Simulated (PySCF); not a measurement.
Spin-rotation constants: C2H6Na2

Geometry:
| atom | x (Å) | y (Å) | z (Å) |
| --- | --- | --- | --- |
| Na1 | -1.386 | 0.357 | -0.082 |
| C2 | -0.121 | 0.068 | 2.189 |
| Na3 | 1.418 | 0.275 | 0.066 |
| C4 | 0.122 | -0.066 | -2.189 |
| H5 | -0.202 | 0.959 | 2.812 |
| H6 | -0.980 | -0.558 | 2.451 |
| H7 | 0.744 | -0.483 | 2.574 |
| H8 | 0.994 | -0.673 | -2.453 |
| H9 | -0.736 | -0.669 | -2.506 |
| H10 | 0.147 | 0.790 | -2.861 |

Computed, not measured: GIAO BP86/def2-SVP magnetisability, rotational g tensor and spin-rotation constants, non-relativistic, gas phase in PySCF 2.14.0. Geometry: GFN2-xTB.

The bonding changed while the geometry was optimised; results refer to the coordinates, not to the name.

(1) Give the nuclear spin-rotation constants along the inertial axes (H = +C I·J) beside the isotropic shieldings.

## Answers

(1) Rotational constants 5.1208, 3.1198, 2.0164 GHz. A star marks the isotopologue with that one atom substituted, in its own axes.
```csv
atom,isotope,Caa (kHz),Cbb (kHz),Ccc (kHz),mean (kHz),σ (ppm)
Na1,23Na,0.183,0.402,0.228,0.271,570.9
Na3,23Na,0.192,0.406,0.241,0.280,568.9
H5,1H,-0.414,-0.344,-0.079,-0.279,33.4
H6,1H,-0.550,-0.147,-0.160,-0.286,33.4
H7,1H,-0.543,-0.106,-0.191,-0.280,33.4
H8,1H,-0.538,-0.121,-0.181,-0.280,33.4
H9,1H,-0.553,-0.130,-0.172,-0.285,33.5
H10,1H,-0.419,-0.346,-0.077,-0.281,33.4
C2,13C*,0.424,0.223,0.117,0.255,215.6
```
For the geometry as given, no vibrational averaging.

Time and hardware: the PySCF run behind this (10 atoms in its input) needed 6.9 s of wall time on one thread of Intel Xeon 6975P-C, with a peak memory of 0.35 GiB. The host was shared with other jobs, which can slow a run.
